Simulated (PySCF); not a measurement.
## How methods differ on the excitation energy of Ra⁺

Ra⁺ [Rn] 7s1 (2S) → Ra⁺ [Rn] 6d1 (2D), as a difference of total energies. Calculation: PySCF 2.14, in ANO-RCC-VTZP; scalar relativity by spin-free X2C-1e. The calculations carry no spin-orbit coupling.

```
   method  excitation energy (cm⁻¹)  error (cm⁻¹)
      UHF                     13758          +678
   PBEsol                     12484          -596
CAM-B3LYP                     13766          +687
     MN15                     14147         +1067
```

Reference: 13080 cm⁻¹ (measured; NIST levels, between the centres of gravity of the two terms).
